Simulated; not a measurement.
The input:
Input:
```yaml
crystal:
  periodic: [false, false, false]
  atoms:
    - {symbol: Ge, position_ang: [-0.00000000, -0.00000000, -1.16521925]}
    - {symbol: Ge, position_ang: [0.00000000, 0.00000000, 1.16521925]}
basis:
  gaussian:
    orbitals: def2-TZVP
hamiltonian:
  xc: {name: SVWN5}
magnetization: {spin_polarized: true, initial_magnetization: 2}
```

What does this run give for the number of basis functions, <S^2>?


```
Property                   Value
-------------------------  -----
number of basis functions     96
<S^2>                      2.002
```
